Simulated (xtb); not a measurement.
xtb input:

```bash
xtb mol.xyz --gfn 1 --sp --chrg 0 --uhf 1
```
mol.xyz:
```
6

W      0.01718860     0.00631771     0.00349031
H      0.70825666     1.29363694    -0.90529269
H     -1.28020020     0.72087477     0.82458585
H      0.99179209    -0.66878051     1.25050388
H     -1.53056825    -0.56256353    -0.31079656
H     -0.16123676    -1.25067791    -1.11728344
```

Problem. Predict the final energy.

Solution. -4.82405 Eh (GFN1-xTB).
